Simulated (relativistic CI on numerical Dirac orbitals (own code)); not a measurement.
**Line list: Electric-dipole lines, Ac19+**

These numbers are calculated, not measured: Dirac-Coulomb-Breit CI, KLI orbitals optimised for each configuration, model QED (radiative potential, 1s self-energy scaled to tabulated hydrogen-like ionisation energies), unscaled Slater integrals (own radial code, finite nucleus).

CI space (outside the closed core [Kr] 4d10 4f14): 5s2 5p6 5d2, 5s2 5p6 5d 5f, 5s2 5p5 5d3, 5s2 5p6 5d 6s, 5s2 5p6 5d 5g, 5s 5p6 5d3, 5s2 5p5 5d2 5f, 5s2 5p6 5d 6p, 5s2 5p6 5f 6s, 5s2 5p6 6s 6p, 5s2 5p6 5d 6d, 5s2 5p6 5f2, 5s2 5p5 5f3, 5s2 5p6 6s2, 5s2 5p5 5f 6s2, 5s2 5p6 5f 6p, 5s2 5p5 5f2 6p. Double excitations out of closed p, d and f shells are left out; levels of such configurations are missing from the list, as are those of other unlisted configurations, and high levels can miss mixing partners.

| λ vac (Å) | Lower | Upper | A (s⁻¹) | gf | Branching (%) |
| --- | --- | --- | --- | --- | --- |
| 78.194 | 5s2 5p6 5d2 3F_2 [1] | 5s2 5p5 5d3 3D°_1 [131] | 1.39e+12 | 3.82e+00 | 61.9 |
| 79.888 | 5s2 5p6 5d2 3P_2 [4] | 5s2 5p5 5d3 3F°_3 [140] | 8.27e+11 | 5.54e+00 | 37.4 |
| 80.018 | 5s2 5p6 5d2 3P_1 [6] | 5s2 5p5 5d3 3D°_2 [142] | 1.32e+12 | 6.34e+00 | 64.3 |
| 80.033 | 5s2 5p6 5d2 1G_4 [5] | 5s2 5p5 5d3 3F°_4 [141] | 1.72e+12 | 1.48e+01 | 81.6 |
| 80.175 | 5s2 5p6 5d2 1G_4 [5] | 5s2 5p5 5d3 3F°_3 [140] | 9.31e+11 | 6.28e+00 | 42.1 |
| 81.182 | 5s2 5p6 5d2 3F_4 [7] | 5s2 5p5 5d3 3G°_5 [150] | 1.74e+12 | 1.89e+01 | 97.2 |
| 81.221 | 5s2 5p6 5d2 3F_4 [7] | 5s2 5p5 5d3 1G°_4 [149] | 1.86e+12 | 1.66e+01 | 97.2 |
| 81.223 | 5s2 5p6 5d2 3F_4 [7] | 5s2 5p5 5d3 1F°_3 [148] | 9.01e+11 | 6.24e+00 | 61.3 |
| 81.318 | 5s2 5p6 5d2 3F_3 [3] | 5s2 5p5 5d3 3D°_2 [135] | 1.04e+12 | 5.14e+00 | 74.5 |
| 83.378 | 5s2 5p6 5d2 3F_2 [1] | 5s2 5p5 5d3 3F°_2 [110] | 1.44e+12 | 7.51e+00 | 97.5 |
| 85.811 | 5s2 5p6 5d2 3F_3 [3] | 5s2 5p5 5d3 3G°_4 [117] | 7.19e+11 | 7.14e+00 | 83.7 |
| 86.377 | 5s2 5p6 5d2 3F_3 [3] | 5s2 5p5 5d3 5G°_3 [114] | 6.35e+11 | 4.97e+00 | 57.5 |
| 86.532 | 5s2 5p6 5d2 1G_4 [5] | 5s2 5p5 5d3 1H°_5 [120] | 1.01e+12 | 1.25e+01 | 96.6 |
| 93.743 | 5s2 5p6 5d2 3F_2 [1] | 5s2 5p6 5d 5f 3G°_3 [94] | 1.97e+12 | 1.81e+01 | 98.8 |
| 96.998 | 5s2 5p6 5d2 1G_4 [5] | 5s2 5p6 5d 5f 1H°_5 [106] | 4.96e+11 | 7.69e+00 | 61.3 |
| 97.160 | 5s2 5p6 5d2 3F_3 [3] | 5s2 5p6 5d 5f 3G°_4 [101] | 8.05e+11 | 1.03e+01 | 73.1 |
| 99.134 | 5s2 5p6 5d2 3P_2 [4] | 5s2 5p6 5d 5f 3D°_3 [100] | 5.13e+11 | 5.29e+00 | 57.3 |
| 99.719 | 5s2 5p6 5d2 1G_4 [5] | 5s2 5p6 5d 5f 3G°_5 [98] | 4.60e+11 | 7.55e+00 | 60.3 |
| 105.20 | 5s2 5p6 5d2 3P_2 [8] | 5s2 5p6 5d 5f 1F°_3 [105] | 5.81e+11 | 6.75e+00 | 97.8 |
| 106.75 | 5s2 5p6 5d2 3F_4 [7] | 5s2 5p6 5d 5f 3F°_4 [96] | 5.72e+11 | 8.79e+00 | 99.1 |

Terms are leading LS components. Brackets give the number of a level in order of energy, since labels repeat. The list gives strong lines, with weight on those to low levels, without lines whose two gauges differ by over a factor of 2.5, among the lowest 200 of 1391 levels, so that lines to higher ones, which can be the strongest, are missing. Levels whose partners in the same complex of configurations lie outside the list can be far off, and so can their lines. Rates are taken at the computed energies, electric ones in the length gauge.

At this charge energies of transitions that change n are usually good to better than 1 %, and those within a shell (Δn = 0) to a few per cent. Terms inside the open d or f shell come out 10 to 20 % too wide with unscaled integrals.

LS names give the leading component of a level, which can be under half, so a name can repeat, a term be missing and a line seem to break the LS rules.

Run time: the run behind this took 2 s of wall time on one thread of Arm Neoverse V2. The host was shared with other jobs.
